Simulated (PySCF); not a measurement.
These compounds are isomers of formula C5H11FO2Si.

A. SMILES C/C(=C/CO)O[SiH2]CF
B. SMILES CO/C=C(/C)O[SiH2]CF
C. `CO[Si](F)(OC)C1CC1`
D. `CC(C)OC(=O)[SiH2]CF`
E. SMILES C(/OC)=C(\CCF)[SiH2]O

Spectrum 1. 1H NMR (500 MHz, computed): δ 6.73 (s, 1H), 5.27 (s, 2H), 4.50 (m, 2H), 3.79 (s, 3H), 2.45 (br s, 1H), 1.97 (m, 2H). 13C{1H} NMR (computed): δ 168.1 (CH), 112.0 (C), 84.6 (CH2), 60.1 (CH3), 33.8 (CH2).

Spectrum 2. 1H NMR (500 MHz, computed): δ 5.34 (sept, 1H), 5.25 (m, 2H), 4.49 (m, 2H), 1.30 (d, 6H). 13C{1H} NMR (computed): δ 186.4 (C), 76.9 (CH2), 69.0 (CH), 23.7 (CH3).

Spectrum 3. 1H NMR (500 MHz, computed): δ 5.29 (t, 1H), 5.09 (m, 2H), 5.00 (m, 2H), 4.48 (d, 2H), 1.98 (s, 3H), 0.60 (br s, 1H). 13C{1H} NMR (computed): δ 156.9 (C), 118.8 (CH), 83.4 (CH2), 61.5 (CH2), 23.5 (CH3).

Spectrum 4. 1H NMR (500 MHz, computed): δ 5.53 (s, 1H), 5.24 (m, 2H), 4.80 (m, 2H), 3.60 (s, 3H), 1.70 (s, 3H). 13C{1H} NMR (computed): δ 144.6 (C), 132.9 (CH), 78.6 (CH2), 60.4 (CH3), 19.6 (CH3).

Spectrum 5. 1H NMR (500 MHz, computed): δ 3.95 (s, 6H), 0.47 (m, 2H), 0.31 (m, 2H), -0.54 (m, 1H). 13C{1H} NMR (computed): δ 53.2 (CH3), 1.2 (CH2), -6.3 (CH).

PySCF 2.14 calculation with shieldings: GIAO PBE0/pcSseg-1 and structure optimised with GFN2-xTB; averaged over atoms made equivalent by symmetry, fast rotation or ring inversion, no solvent model, no relativistic terms, one conformer.

References, each an isolated molecule treated in the same way: 1H (σ = 31.72 ppm) and 13C (σ = 186.93 ppm) vs TMS. Splittings of carbon signals by F and P are missing where no couplings were computed. Where no couplings were computed, multiplicities follow the n + 1 count of equivalent neighbours, and m marks all less simple cases (inequivalent or close neighbours, rings, F or P nearby). Shifts are as computed. Against solution values, carbons near 30 ppm lie about +3 ppm off and those near 130 ppm about +5 ppm. Of 1211 compounds with measured shifts, 218 miss one by over three times the rms of a fit or turn the order of signals round; such compounds aren't used in these exercises. OH and NH positions are gas-phase values without hydrogen bonding to other molecules.

**Question.** Which spectrum belongs to which compound?

**Answer.** 1–E, 2–D, 3–A, 4–B, 5–C.

- Spectrum 1 (E): 5 13C signals; δC 168.1 is an alkene carbon bearing oxygen; δC 112.0 is a β carbon of an enol-ether or enamine type C=C.
- Spectrum 2 (D): 4 13C signals; δC 76.9 is an sp3 CH2 bonded to F and Si; δC 69.0 is an sp3 CH bonded to O.
- Spectrum 3 (A): 5 13C signals; δC 156.9 is an alkene carbon bearing oxygen; δC 83.4 is an sp3 CH2 bonded to F and Si.
- Spectrum 4 (B): 5 13C signals; δC 144.6 is an alkene carbon bearing oxygen; δC 132.9 is an alkene carbon bearing oxygen.
- Spectrum 5 (C): 3 13C signals; δC 53.2 is a methyl carbon bonded to O; δC 1.2 is a three-membered-ring carbon.

Cost: 5 timed runs behind this (PBE0/pcSseg-1 NMR shielding; inputs of 20 atoms) took 34 to 90 s of wall time each (median 50 s), on one thread of various Arm Neoverse processors. The hosts were shared, so the times are rough.
